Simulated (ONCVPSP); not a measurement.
**How hard is this hafnium (Hf) ONCV potential?**

Hf (Z = 72), optimised norm-conserving Vanderbilt (ONCV), made with ONCVPSP 4.0.1 (PBE, fully relativistic). Core [Kr] 4d10 4f14, reference 5s2 5p6 5d2 6s2. Waves: 5s+6s: rc 1.90 bohr, ncon 3, nbas 8, qcut 8.3 1/bohr, 2 projectors; 5p: rc 1.75 bohr, ncon 4, nbas 8, qcut 9.9 1/bohr, 2 projectors, debl 3.2 Ha; 5d: rc 2.95 bohr, ncon 4, nbas 9, qcut 4.1 1/bohr, 2 projectors, debl 3.6 Ha. Local part: polynomial inside 1.40 bohr (lpopt 5, dvloc0 6 Ha). Core correction: polynomial model core, fcfact 0.55.

Open shells are filled in proportion to 2j + 1.

Task: For each optimised wave give the share of its norm inside rc, the residual kinetic energy above qcut (Ha) and the cutoffs (Ha) for errors of 10, 1, 0.1 and 0.01 mHa per electron.

Result:

```
               wave  norm inside rc  residual KE  10 mHa  1 mHa  0.1 mHa  0.01 mHa
                 5s           0.962      1.3e-08    15.4   20.3     24.2      27.4
                 6s           0.067      5.0e-09    11.4   17.6     22.3      26.1
           5p j=3/2           0.805      1.5e-08    18.4   25.7     31.5      36.4
p projector 2 j=3/2           0.094      1.1e-08    18.2   26.5     33.0      38.1
           5p j=1/2           0.868      1.5e-08    17.1   25.5     31.6      36.5
p projector 2 j=1/2           0.109      1.7e-08    16.7   26.7     33.4      38.7
           5d j=5/2           0.699      1.3e-04     5.7    7.2      9.8      32.7
d projector 2 j=5/2           0.153      1.2e-02     8.9   30.8     44.9      56.9
           5d j=3/2           0.737      1.7e-04     5.8    7.3     10.5      33.4
d projector 2 j=3/2           0.156      1.4e-02     9.2   35.2     45.4      57.9
```

The occupied waves need 26 Ha and 32 Ha for 1 and 0.1 mHa. 2 of 4 tests not solved or not reliable.

Time and hardware: the ONCVPSP run behind this took 8 s of wall time on one thread (processor not recorded).
